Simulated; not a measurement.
Born–Oppenheimer molecular dynamics of CH$_{10}$ClNOSi (15 atoms, charge 0, multiplicity 1). It starts from a rough guess of a transition structure, not a stationary point.

The calculation used UKS CAM-B3LYP-D4/STO-3G.

| Item | Value |
| --- | --- |
| ensemble | NVE (velocity Verlet) |
| time step | 0.5 fs |
| steps asked | 107 |
| starting velocities drawn for | 300 K |
| seed | 391339 |

Frames 0.5 fs apart, positions in Å, forces in eV/Å.

Velocities at 25.0 fs (Å/ps):

```
Si -3.72 10.34 -7.55
C 11.97 -0.18 -1.63
H 9.72 -5.23 -23.56
H 17.82 5.04 -4.56
Cl -0.93 -2.56 5.92
H 18.75 1.36 -15.49
O 6.35 -8.65 -6.09
H -10.57 -86.84 -18.35
N -14.98 1.65 21.34
H 59.10 -5.19 -0.99
H -3.14 26.45 -22.78
H 33.28 -7.83 -8.49
H -43.16 -38.09 25.53
H 23.73 16.03 -52.45
H -4.60 12.65 -57.06
```

```xyz
15
Properties=species:S:1:pos:R:3:forces:R:3 time_fs=25.0 energy_less_start_eV=-1.962 T=1451
Si -0.549 0.613 -1.160 -4.57 2.22 -1.64
C 1.040 -0.120 -1.000 3.43 -1.68 -0.19
H -1.005 -0.007 -2.421 0.50 0.35 0.42
H -0.369 1.994 -1.587 -0.13 -0.20 -0.21
Cl -2.526 -0.352 -0.347 1.18 0.38 0.33
H -0.294 0.352 1.266 -0.69 2.25 -2.62
O -0.624 1.362 0.577 1.59 -3.27 2.57
H -0.078 -1.734 1.164 0.81 -2.81 -1.80
N -0.225 -0.913 1.688 -0.08 4.45 3.26
H 0.878 -1.201 -0.956 0.60 -0.11 0.09
H 1.664 0.073 -1.907 -0.68 -0.19 0.69
H 1.650 0.186 -0.143 -0.08 -0.16 -0.02
H 0.242 1.897 0.677 -0.28 0.21 -0.31
H -1.208 -0.822 1.898 -2.70 -0.77 -0.41
H 0.138 -0.935 2.665 1.11 -0.67 -0.17
15
Properties=species:S:1:pos:R:3:forces:R:3 time_fs=25.5 energy_less_start_eV=-2.061 T=1512
Si -0.551 0.618 -1.163 -4.24 1.79 -1.61
C 1.047 -0.120 -1.001 3.37 -1.46 -0.35
H -0.999 -0.009 -2.432 0.50 0.43 0.56
H -0.360 1.996 -1.590 -0.15 -0.16 -0.21
Cl -2.526 -0.353 -0.344 1.22 0.42 0.27
H -0.285 0.355 1.255 -0.82 2.11 -2.52
O -0.621 1.357 0.574 0.47 -3.99 2.48
H -0.082 -1.780 1.153 0.35 -0.10 -0.10
N -0.233 -0.912 1.699 1.24 1.66 -0.77
H 0.908 -1.204 -0.956 0.46 -0.11 0.04
H 1.662 0.086 -1.917 -0.73 -0.26 0.86
H 1.667 0.182 -0.147 -0.15 -0.09 -0.07
H 0.220 1.878 0.689 0.93 1.05 -0.26
H -1.199 -0.815 1.871 -4.03 -0.60 0.02
H 0.137 -0.929 2.636 1.59 -0.70 1.67
15
Properties=species:S:1:pos:R:3:forces:R:3 time_fs=26.0 energy_less_start_eV=-1.964 T=1461
Si -0.554 0.623 -1.167 -3.88 1.35 -1.58
C 1.054 -0.121 -1.002 3.20 -1.26 -0.43
H -0.993 -0.011 -2.442 0.47 0.50 0.66
H -0.352 1.998 -1.593 -0.17 -0.11 -0.20
Cl -2.526 -0.354 -0.341 1.26 0.45 0.21
H -0.279 0.364 1.238 -0.95 1.88 -2.32
O -0.617 1.352 0.572 -0.64 -4.65 2.29
H -0.086 -1.827 1.141 0.03 1.95 1.15
N -0.240 -0.911 1.710 1.81 -0.43 -4.25
H 0.940 -1.207 -0.956 0.32 -0.10 -0.02
H 1.658 0.099 -1.926 -0.72 -0.30 0.95
H 1.683 0.177 -0.152 -0.21 -0.01 -0.11
H 0.200 1.862 0.701 2.12 1.89 -0.15
H -1.200 -0.810 1.844 -4.75 -0.46 0.30
H 0.140 -0.925 2.611 2.10 -0.71 3.50
15
Properties=species:S:1:pos:R:3:forces:R:3 time_fs=26.5 energy_less_start_eV=-1.830 T=1387
Si -0.557 0.629 -1.172 -3.49 0.90 -1.55
C 1.061 -0.121 -1.002 2.95 -1.09 -0.45
H -0.985 -0.011 -2.450 0.43 0.55 0.73
H -0.344 2.000 -1.596 -0.19 -0.05 -0.19
Cl -2.526 -0.355 -0.338 1.31 0.50 0.16
H -0.274 0.377 1.216 -1.05 1.55 -2.01
O -0.614 1.346 0.570 -1.50 -5.03 2.03
H -0.089 -1.870 1.132 -0.18 3.31 1.97
N -0.247 -0.909 1.720 1.56 -1.77 -6.67
H 0.972 -1.210 -0.957 0.18 -0.08 -0.08
H 1.652 0.110 -1.932 -0.64 -0.33 0.95
H 1.699 0.173 -0.157 -0.25 0.08 -0.13
H 0.186 1.850 0.712 3.01 2.57 -0.03
H -1.213 -0.805 1.818 -4.57 -0.40 0.45
H 0.148 -0.923 2.595 2.43 -0.70 4.82
15
Properties=species:S:1:pos:R:3:forces:R:3 time_fs=27.0 energy_less_start_eV=-1.802 T=1372
Si -0.560 0.634 -1.176 -3.06 0.46 -1.51
C 1.070 -0.122 -1.004 2.62 -0.96 -0.41
H -0.976 -0.009 -2.457 0.37 0.57 0.75
H -0.336 2.001 -1.600 -0.21 0.01 -0.17
Cl -2.527 -0.356 -0.335 1.35 0.55 0.11
H -0.272 0.393 1.188 -1.10 1.09 -1.58
O -0.611 1.340 0.568 -1.85 -4.92 1.76
H -0.093 -1.904 1.128 -0.30 4.12 2.45
N -0.254 -0.908 1.729 0.81 -2.50 -7.75
H 1.004 -1.213 -0.957 0.04 -0.03 -0.13
H 1.645 0.121 -1.936 -0.52 -0.33 0.87
H 1.714 0.169 -0.162 -0.28 0.17 -0.13
H 0.178 1.844 0.724 3.32 2.88 0.03
H -1.236 -0.801 1.794 -3.56 -0.42 0.55
H 0.162 -0.923 2.590 2.36 -0.67 5.17
15
Properties=species:S:1:pos:R:3:forces:R:3 time_fs=27.5 energy_less_start_eV=-1.912 T=1433
Si -0.563 0.640 -1.180 -2.61 0.03 -1.47
C 1.078 -0.124 -1.005 2.22 -0.87 -0.31
H -0.966 -0.007 -2.462 0.29 0.57 0.74
H -0.329 2.003 -1.605 -0.24 0.07 -0.14
Cl -2.527 -0.358 -0.332 1.39 0.59 0.07
H -0.273 0.413 1.157 -1.06 0.49 -1.03
O -0.608 1.332 0.566 -1.60 -4.17 1.49
H -0.097 -1.929 1.130 -0.36 4.55 2.70
N -0.260 -0.908 1.737 0.05 -2.83 -7.55
H 1.037 -1.217 -0.958 -0.09 0.02 -0.19
H 1.636 0.131 -1.938 -0.34 -0.31 0.72
H 1.728 0.165 -0.167 -0.28 0.27 -0.10
H 0.179 1.846 0.735 2.95 2.72 -0.03
H -1.268 -0.799 1.770 -2.07 -0.50 0.67
H 0.181 -0.924 2.598 1.77 -0.63 4.44
15
Properties=species:S:1:pos:R:3:forces:R:3 time_fs=28.0 energy_less_start_eV=-2.071 T=1523
Si -0.567 0.646 -1.185 -2.15 -0.36 -1.41
C 1.088 -0.125 -1.006 1.77 -0.81 -0.16
H -0.956 -0.003 -2.465 0.20 0.54 0.68
H -0.323 2.005 -1.609 -0.26 0.12 -0.11
Cl -2.527 -0.359 -0.329 1.42 0.64 0.03
H -0.277 0.433 1.124 -0.90 -0.31 -0.32
O -0.606 1.324 0.565 -0.91 -2.78 1.19
H -0.103 -1.942 1.138 -0.38 4.69 2.77
N -0.267 -0.907 1.743 -0.43 -2.91 -6.48
H 1.070 -1.220 -0.959 -0.23 0.08 -0.23
H 1.627 0.141 -1.938 -0.13 -0.27 0.49
H 1.742 0.162 -0.172 -0.28 0.36 -0.07
H 0.186 1.853 0.746 2.02 2.16 -0.21
H -1.305 -0.798 1.748 -0.52 -0.59 0.83
H 0.205 -0.927 2.616 0.78 -0.57 2.99
15
Properties=species:S:1:pos:R:3:forces:R:3 time_fs=28.5 energy_less_start_eV=-2.162 T=1576
Si -0.570 0.651 -1.189 -1.68 -0.70 -1.31
C 1.097 -0.127 -1.007 1.29 -0.77 0.02
H -0.945 0.003 -2.466 0.09 0.49 0.58
H -0.317 2.007 -1.614 -0.28 0.17 -0.08
Cl -2.527 -0.360 -0.326 1.45 0.69 0.00
H -0.282 0.453 1.089 -0.58 -1.34 0.53
O -0.603 1.316 0.564 -0.12 -0.89 0.79
H -0.109 -1.945 1.153 -0.37 4.59 2.70
N -0.273 -0.908 1.748 -0.61 -2.81 -5.08
H 1.102 -1.224 -0.961 -0.35 0.14 -0.27
H 1.617 0.149 -1.937 0.11 -0.21 0.22
H 1.755 0.160 -0.178 -0.26 0.45 -0.02
H 0.199 1.866 0.757 0.83 1.34 -0.45
H -1.343 -0.798 1.728 0.83 -0.65 1.01
H 0.230 -0.931 2.641 -0.34 -0.49 1.34
15
Properties=species:S:1:pos:R:3:forces:R:3 time_fs=29.0 energy_less_start_eV=-2.124 T=1554
Si -0.574 0.657 -1.194 -1.22 -0.98 -1.17
C 1.107 -0.128 -1.008 0.81 -0.74 0.21
H -0.934 0.009 -2.466 -0.03 0.42 0.45
H -0.312 2.009 -1.619 -0.30 0.20 -0.05
Cl -2.526 -0.361 -0.323 1.47 0.72 -0.04
H -0.289 0.469 1.056 -0.11 -2.56 1.48
O -0.601 1.307 0.563 0.53 1.27 0.26
H -0.116 -1.937 1.174 -0.33 4.26 2.49
N -0.280 -0.908 1.752 -0.61 -2.55 -3.67
H 1.133 -1.226 -0.964 -0.47 0.20 -0.30
H 1.607 0.158 -1.935 0.34 -0.13 -0.08
H 1.767 0.159 -0.184 -0.24 0.53 0.03
H 0.213 1.883 0.767 -0.34 0.45 -0.68
H -1.379 -0.799 1.710 1.86 -0.68 1.19
H 0.255 -0.936 2.670 -1.38 -0.40 -0.14
15
Properties=species:S:1:pos:R:3:forces:R:3 time_fs=29.5 energy_less_start_eV=-1.978 T=1470
Si -0.578 0.662 -1.199 -0.76 -1.19 -0.96
C 1.117 -0.130 -1.010 0.35 -0.70 0.39
H -0.923 0.017 -2.465 -0.15 0.32 0.28
H -0.307 2.012 -1.625 -0.31 0.23 -0.02
Cl -2.526 -0.362 -0.320 1.48 0.75 -0.07
H -0.296 0.479 1.027 0.42 -3.80 2.41
O -0.599 1.299 0.562 0.91 3.38 -0.34
H -0.124 -1.918 1.202 -0.23 3.64 2.10
N -0.287 -0.910 1.756 -0.57 -2.07 -2.36
H 1.163 -1.229 -0.967 -0.57 0.23 -0.32
H 1.599 0.166 -1.934 0.56 -0.06 -0.36
H 1.779 0.159 -0.190 -0.21 0.60 0.09
H 0.227 1.900 0.775 -1.31 -0.38 -0.87
H -1.410 -0.802 1.696 2.60 -0.67 1.33
H 0.276 -0.942 2.698 -2.21 -0.29 -1.29
15
Properties=species:S:1:pos:R:3:forces:R:3 time_fs=30.0 energy_less_start_eV=-1.796 T=1365
Si -0.582 0.668 -1.204 -0.33 -1.33 -0.70
C 1.127 -0.132 -1.011 -0.07 -0.63 0.51
H -0.912 0.025 -2.463 -0.28 0.21 0.08
H -0.304 2.015 -1.630 -0.33 0.24 0.01
Cl -2.526 -0.363 -0.317 1.49 0.77 -0.10
H -0.302 0.480 1.003 0.89 -4.74 3.11
O -0.596 1.291 0.560 1.11 5.05 -0.82
H -0.133 -1.890 1.234 -0.07 2.65 1.49
N -0.294 -0.911 1.760 -0.58 -1.26 -1.12
H 1.191 -1.231 -0.971 -0.66 0.25 -0.34
H 1.591 0.173 -1.933 0.74 0.01 -0.59
H 1.791 0.160 -0.195 -0.19 0.65 0.14
H 0.237 1.916 0.781 -1.99 -1.06 -0.99
H -1.436 -0.807 1.684 3.07 -0.63 1.45
H 0.292 -0.949 2.723 -2.81 -0.17 -2.12
15
Properties=species:S:1:pos:R:3:forces:R:3 time_fs=30.5 energy_less_start_eV=-1.656 T=1282
Si -0.586 0.673 -1.209 0.10 -1.40 -0.37
C 1.137 -0.134 -1.012 -0.41 -0.52 0.55
H -0.902 0.034 -2.461 -0.40 0.09 -0.14
H -0.301 2.019 -1.635 -0.34 0.24 0.04
Cl -2.525 -0.363 -0.314 1.49 0.78 -0.14
H -0.306 0.470 0.987 1.12 -5.01 3.40
O -0.593 1.284 0.559 1.25 5.85 -0.99
H -0.142 -1.857 1.270 0.18 1.16 0.60
N -0.301 -0.913 1.762 -0.68 0.00 0.17
H 1.218 -1.232 -0.976 -0.73 0.24 -0.34
H 1.586 0.181 -1.934 0.87 0.05 -0.74
H 1.802 0.164 -0.200 -0.17 0.68 0.17
H 0.243 1.930 0.785 -2.40 -1.57 -1.06
H -1.454 -0.814 1.676 3.32 -0.57 1.52
H 0.301 -0.956 2.743 -3.20 -0.03 -2.66
```

Of the whole run (54 fs, mean temperature of the second half 1304 K): The conserved energy stayed within 2.4 meV per atom of its start (net change -0.64 meV per atom), so there is no drift, though single steps change it by up to 30 meV in the whole system, a sign of fast motions only just resolved. The system heated up, since it started high on the potential surface and ran downhill. A run of 0.053 ps of so small a system gives no equilibrium averages. The orbitals stay closed-shell, which can raise the energy where a bond breaks towards radicals; this wasn't checked here. Limits of this set-up: minimal basis.

The run took 12 min on 1 thread of AMD EPYC 7R43 64-Core Processor (Zen 3), with other jobs on the host, peak memory 0.21 GiB.
